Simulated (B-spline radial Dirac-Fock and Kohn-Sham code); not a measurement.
**Scattering functions of Cm⁷⁹⁺**

System: Cm⁷⁹⁺, configuration [Ne] 3s2 3p5.

These are calculated numbers from an atomic code on a B-spline grid; the model is Dirac-Fock densities. f₀ is the Fourier transform of the spherical electron density, S the Waller-Hartree incoherent function, and s = sin θ/λ.

| s (Å⁻¹) | f₀ | S |
| --- | --- | --- |
| 0 | 17.000 | 0.000 |
| 0.08 | 16.992 | 0.009 |
| 0.1 | 16.988 | 0.014 |
| 0.13 | 16.979 | 0.024 |
| 0.16 | 16.969 | 0.036 |
| 0.19 | 16.956 | 0.051 |
| 0.24 | 16.930 | 0.082 |
| 0.3 | 16.891 | 0.127 |
| 0.37 | 16.834 | 0.192 |
| 0.46 | 16.745 | 0.295 |
| 0.57 | 16.611 | 0.448 |
| 0.71 | 16.403 | 0.683 |
| 0.88 | 16.097 | 1.023 |
| 1.09 | 15.648 | 1.511 |
| 1.35 | 15.000 | 2.190 |
| 1.68 | 14.071 | 3.118 |
| 2.09 | 12.832 | 4.284 |
| 2.59 | 11.323 | 5.617 |
| 3.22 | 9.619 | 7.064 |
| 4 | 7.980 | 8.494 |
| 4.97 | 6.630 | 9.837 |
| 6.17 | 5.586 | 11.082 |
| 7.67 | 4.602 | 12.302 |

f₀ starts at the number of electrons, 17, and has fallen to half at s ≈ 3.75 Å⁻¹. The sum of ⟨r²⟩ over the electrons is 0.1656 bohr².
